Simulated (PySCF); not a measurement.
# Multinuclear NMR of C4H9F3N2Si

Structure with atom numbers: `[CH3:1][CH2:2]/[C:3](=[N:4]/[SiH2:5][NH2:6])[C:7]([F:8])([F:9])[F:10]`. Each H is labelled by its parent atom.

In vacuum, fast rotation and ring inversion assumed for equivalent nuclei, relativity neglected, a single conformation. Geometry from GFN2-xTB; GIAO PBE0/pcSseg-1 shieldings; PySCF 2.14.0 with density-fitted response routines.

Question: Predict the ¹⁹F NMR data.

Answer: 
```json
{"atoms": "F8/F9/F10", "environment": "fluorine of a CF3 group", "σ (ppm)": "258.6", "δ (ppm)": "-72.7"}
```

Shieldings were converted by a linear fit to measured shifts: ¹⁹F (scatter 6.0 ppm rms, 7.0 ppm with the 5 outliers that the fit left out vs CFCl3, solution or neat liquid, with a term for F on sp3 carbon). A few per cent of atoms miss by over 2 rms, more outside the fitted compound classes.

On a 300 MHz spectrometer ¹⁹F resonates near 282.3 MHz, so 1 ppm is 282.3 Hz.

Question: Predict the ²⁹Si NMR data.

Answer: 
| atoms | environment | σ (ppm) | δ (ppm) |
| --- | --- | --- | --- |
| Si5 | silicon bonded to 2 N, 2 H | 387.2 | -38.3 |

Shieldings were converted by a linear fit to measured shifts: ²⁹Si: δ = 279.94 − 0.822σ (rms 8.9 ppm, 72 shifts, 25.8 ppm with the 6 outliers that the fit left out vs TMS, solution or neat liquid). Occasional misses reach two or three times the rms, and more in compound classes unlike the fitted ones.

On a 400 MHz spectrometer ²⁹Si resonates near 79.5 MHz, so 1 ppm is 79.5 Hz.

Question: What are the ¹⁵N shifts?

Answer: 
```csv
atoms,environment,σ (ppm),δ (ppm)
N4,imine nitrogen,-104.0,-52.3
N6,"nitrogen bonded to Si, 2 H",254.3,-382.4
```

Shieldings were converted by a linear fit to measured shifts: ¹⁵N: δ = -148.07 − 0.921σ (rms 6.3 ppm, 71 shifts vs CH3NO2, solution or neat liquid). Occasional misses reach two or three times the rms, and more in compound classes unlike the fitted ones.

On a 600 MHz spectrometer ¹⁵N resonates near 60.8 MHz, so 1 ppm is 60.8 Hz.

The PBE0/pcSseg-1 NMR shielding run behind this (19 atoms in its input) needed 83 s on one thread of Arm Neoverse N1, with a peak memory of 0.97 GiB. The host was shared with other jobs, which can slow a run.
